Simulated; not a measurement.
All-electron atom: Es V in [Xe] 4f14 5d10 5f9 6s1.75 6p6 6f0.25 (fractional occupations, a model configuration).

Method: Dirac Kohn-Sham, OLYP, spin-unpolarised, spherical densities, point nucleus; open shells are shared between the two j in proportion to 2j + 1; computed with a radial shooting solver on a logarithmic mesh with Libxc functionals.

Energy parts (hartree):
total: -34013.6285
kinetic: 43775.7913
electron-nucleus: -89608.1777
Hartree: 12378.4114
exchange-correlation: -559.6534

Orbitals (lengths in bohr, moments of r in powers of bohr; <r^-3> diverges for s and p1/2):
orbital	occ.	eigenvalue (hartree)	<r^-3>	small-component weight
1s1/2	2	-5108.519	-	1.52e-01
2s1/2	2	-983.4971	-	3.64e-02
2p1/2	2	-950.0354	-	3.65e-02
2p3/2	4	-745.8560	46270	2.98e-02
3s1/2	2	-255.3593	-	1.26e-02
3p1/2	2	-240.2676	-	1.26e-02
3p3/2	4	-192.2969	11860	1.06e-02
3d3/2	4	-169.3607	2129	1.05e-02
3d5/2	6	-160.0800	1563	1.00e-02
4s1/2	2	-69.11279	-	4.72e-03
4p1/2	2	-62.19322	-	4.61e-03
4p3/2	4	-49.21604	3262	3.85e-03
4d3/2	4	-38.50790	558.7	3.63e-03
4d5/2	6	-36.19293	398.1	3.46e-03
4f5/2	6	-22.07020	102.8	3.11e-03
4f7/2	8	-21.43042	95.23	3.04e-03
5s1/2	2	-17.23351	-	1.63e-03
5p1/2	2	-14.40422	-	1.52e-03
5p3/2	4	-11.05864	836.6	1.24e-03
5d3/2	4	-6.96494	123.0	1.03e-03
5d5/2	6	-6.46581	86.04	9.65e-04
6s1/2	1.75	-3.84355	-	4.19e-04
6p1/2	2	-2.96601	-	3.47e-04
6p3/2	4	-2.37039	143.4	2.61e-04
5f5/2	3.85714	-1.96741	12.74	5.51e-04
5f7/2	5.14286	-1.89173	11.53	5.28e-04
6d3/2	0	-1.36233	13.58	1.48e-04
6d5/2	0	-1.30803	9.348	1.37e-04
7s1/2	0	-1.28216	-	9.12e-05
7p1/2	0	-1.05925	-	7.34e-05
7p3/2	0	-0.94658	29.47	6.34e-05
6f5/2	0.107143	-0.63432	0.7075	4.50e-05
6f7/2	0.142857	-0.63007	0.6785	4.51e-05
7f5/2	0	-0.38531	0.3583	2.45e-05
7f7/2	0	-0.38314	0.3426	2.46e-05

The highest occupied level is 6f7/2 at -17.145 eV. The configuration is held as typed, so some empty levels lie below it. Summed over all electrons, <r^2> = 48.05 bohr^2, which gives a Langevin (diamagnetic) susceptibility term of -38.1 x 10^-6 cm^3/mol.

Run on one thread of a shared host, so times are rough (Arm Neoverse N1): 0.36 s of CPU time, 0.36 s wall, 15 iterations on 2554 mesh points.
